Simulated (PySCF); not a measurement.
## Finite-field polarisability of Po²⁺ (polonium, charge +2)

[Xe] 4f14 5d10 6s2 6p2, high-spin 3P determinant. All numbers are calculated (PySCF 2.14, a scalar-relativistic core potential, in aug-cc-pwCVDZ-PP with ECP60MDF). Frozen: 5s2 5p6 5d10. Energy changes in a uniform field (μhartree):

```
axis  F (au)        HF       MP2      CCSD   CCSD(T)
   x  0.0036  -102.254  -100.408   -99.702   -99.715
   x  0.0072  -409.025  -401.644  -398.821  -398.871
   y  0.0034  -100.076   -98.952   -98.445   -98.465
   y  0.0068  -400.381  -395.885  -393.862  -393.941
```

By symmetry the remaining axis equals y.

Q: Derive α along x at CCSD(T) from the two fields.

A: With ΔE = −αF²/2 − γF⁴/24, α = −(16 ΔE(F) − ΔE(2F))/(6F²) = 15.39 bohr³.

Q: And the mean polarisability at each level?

A: The components xx, yy, zz at CCSD(T) are 15.39, 17.03, 17.03, the third axis being equal by symmetry to one of the two computed. Means: HF 16.80, MP2 16.58, CCSD 16.48, CCSD(T) 16.49 bohr³.

Spin-orbit coupling is strong in this species (close to jj coupling), so the high-spin LS determinant is a model state, not a physical level.

A double-zeta set is small for polarisabilities.
